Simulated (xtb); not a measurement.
xtb input:

```bash
xtb mol.xyz --gfn 2 --sp --chrg 0 --uhf 1
```
mol.xyz:
```
17

C      2.77616163     0.31506577     0.60664913
C      1.48679175     0.70505045    -0.11000687
C      0.50044226    -0.46052923    -0.22882614
C     -0.75577904    -0.08482832    -0.98636312
C     -1.96883042    -0.08565058    -0.49905318
C     -2.70199203    -0.38278692     0.73448850
H      3.46175583     1.16109360     0.68121114
H      2.57144713    -0.03772224     1.62043515
H      3.29368606    -0.48796003     0.07628498
H      0.99930535     1.52871545     0.41898870
H      1.71942894     1.08065244    -1.11126882
H      0.24157218    -0.82494142     0.76838452
H      0.99235984    -1.29150501    -0.74737966
H     -0.59886121     0.22509733    -2.01955893
H     -2.02291840    -0.70922923     1.53516525
H     -3.24239954     0.49534805     1.09690899
H     -3.43614092    -1.17747585     0.57949888
```

Problem. Predict the final energy.

Solution. -18.33739 Eh (GFN2-xTB).
